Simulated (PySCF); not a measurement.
Mean polarisability (bohr³) of eight silicon and germanium compounds: PBE beside M06-2X, computed with PySCF for isolated molecules in the bases named; differences from unrounded values. The eight are the first of their class met in an unordered collection, after screening for sound electronic states; none was chosen by its value. Each molecule has one DFT geometry for both levels.

```csv
molecule,basis,M06-2X,PBE,difference
"C4H7ClSi, SMILES CC(=C=CCl)[SiH3]",def2-TZVP,92.1,96.8,4.7
"C2H8FNSi2, SMILES [Si@@H](C=C)(N[SiH3])F",def2-TZVP,77.6,82.1,4.5
"CH7ClGeSi, SMILES Cl[SiH2][CH2][GeH3]",def2-TZVP,79.4,82.8,3.4
"BF2H3O2Si, SMILES F[SiH](F)B(O)O",def2-TZVP,42.9,46.6,3.8
"Si(H)(Cl)2(OMe) (CH₄Cl₂OSi), SMILES CO[SiH](Cl)Cl",def2-TZVP,61.0,64.4,3.4
"C2H4ClFSi2, SMILES Cl[SiH2][Si@H](C#C)F",def2-TZVP,83.9,88.5,4.6
"CH5F2NSi, SMILES C([SiH2]N)(F)F",def2-TZVP,45.8,48.8,3.0
"C₂H₃Cl₂FSi, SMILES Cl/C=C(/F)[SiH2]Cl",def2-TZVP,71.4,74.9,3.5
```

PBE lies below M06-2X in 0 and above it in 8 of the eight; the mean signed difference is 3.9 and the largest 4.7 bohr³.
